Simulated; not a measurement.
Reaction (formal exchange of groups at the Se–Zn bond): `[CH3][Zn][Se]C(F)(F)F` + `CCF` → `C[Se]C(F)(F)F` + `[CH3][Zn][CH2]F`

Program: an electronic-structure code. Geometries: PBE0-D4/def2-TZVP. ΔE: electronic, gas phase. CCSD(T)/CBS is the MP2 limit (def2-TZVPP, def2-QZVPP) plus CCSD(T) − MP2 in def2-TZVPP, frozen cores. Functionals use def2-TZVPP. B3LYP here is the variant with VWN-RPA as its local correlation; programs differ in this. For Se outer-core shells are correlated without core-valence functions, which leaves a few kJ/mol of doubt a bond. Scalar relativity is left out up to krypton. Each species was taken in one conformer, which may not be the lowest.

`[CH3][Zn][Se]C(F)(F)F`:

```xyz
10

C    -1.362    0.960   -1.786
Zn    0.174    0.159   -0.928
Se    2.052   -0.805    0.039
C     1.200   -0.897    1.800
F     1.679    0.021    2.638
F     1.388   -2.086    2.365
F    -0.135   -0.698    1.729
H    -1.304    2.049   -1.734
H    -1.414    0.663   -2.835
H    -2.278    0.636   -1.288
```

`CCF`:

```xyz
8

C     0.473    0.517    0.318
C    -0.471   -0.443   -0.351
F    -0.432   -1.672    0.288
H     0.440    1.485   -0.189
H     1.498    0.143    0.278
H     0.197    0.666    1.363
H    -0.200   -0.610   -1.398
H    -1.504   -0.086   -0.310
```

`C[Se]C(F)(F)F`:

Z-matrix (Å, degrees):
```
C
Se 1 1.941
H 1 1.088 2 110.2
H 1 1.088 2 110.2 3 -123.2
H 1 1.089 2 105.8 3 118.4
C 2 1.952 1 95.4 3 61.8
F 6 1.331 2 108.7 1 179.9
F 6 1.336 2 112.6 1 -60.4
F 6 1.336 2 112.6 1 60.3
```

`[CH3][Zn][CH2]F`:

Cartesian coordinates in Å:
```
C -1.413 -0.162 1.362
Zn -0.006 -0.054 0.032
C 1.416 0.087 -1.327
F 1.367 1.361 -1.917
H -1.966 0.780 1.420
H -1.002 -0.373 2.352
H -2.125 -0.954 1.117
H 1.310 -0.648 -2.132
H 2.420 -0.037 -0.907
```

(1) Is it downhill or uphill in electronic energy at CCSD(T)/CBS, and by how much? (An estimate is asked.)

(2) What do these levels give: r2SCAN-D4, B3LYP-D4, ωB97M-V, B2PLYP, PBE, MP2/def2-TZVPP, SCS-MP2/def2-TZVPP, CCSD/def2-TZVPP, CCSD(T)/def2-TZVPP, HF/def2-QZVPP, HF/CBS(def2), CCSD/CBS(def2)? (An estimate is asked.)

Largest T1 diagnostic among the species: 0.013.

Answers

(1) The program gave: Uphill: ΔE = +40.8 kcal/mol.

(2) The program gave: r2SCAN-D4 39.9, B3LYP-D4 39.0, ωB97M-V 39.7, B2PLYP 39.5, PBE 37.3, MP2/def2-TZVPP 39.2, SCS-MP2/def2-TZVPP 39.2, CCSD/def2-TZVPP 40.0, CCSD(T)/def2-TZVPP 39.2, HF/def2-QZVPP 46.6, HF/CBS(def2) 46.6, CCSD/CBS(def2) 41.6 kcal/mol.

From PBE to PBE0 (25 % exact exchange), in def2-TZVPP and without D4, ΔE moves by +2.9 kcal/mol. In def2-TZVPP, CCSD(T) changes the Hartree–Fock value by −7.5 kcal/mol (the triples alone add −0.9 kcal/mol) and MP2 changes it by −7.4 kcal/mol.

Wall times of runs on species here (8 to 10 atoms): PBE0-D4/def2-TZVPP single point (4 runs), 1.6 to 14 s each on 2 to 4 threads; r2SCAN-D4/def2-TZVPP single point (4 runs), 2.8 to 14 s each on 2 to 4 threads; wB97M-V/def2-TZVPP single point (4 runs), 6.5 to 42 s each on 2 to 4 threads; MP2/def2-QZVPP single point (2 runs), 10 to 24 s each on 2 to 4 threads; PBE0-D4/def2-TZVP relaxation (4 runs), 9.5 s to 3.2 min each on 2 to 4 threads, plus one NVIDIA H100 GPU for one of the runs; CCSD(T)/def2-TZVPP single point (2 runs), 9.5 s to 5.6 min each on 2 to 4 threads. They ran on Arm Neoverse V2 or Intel Xeon 6975P-C (where recorded). Some hosts and some GPUs were shared, so the times are rough. The program was a development build.
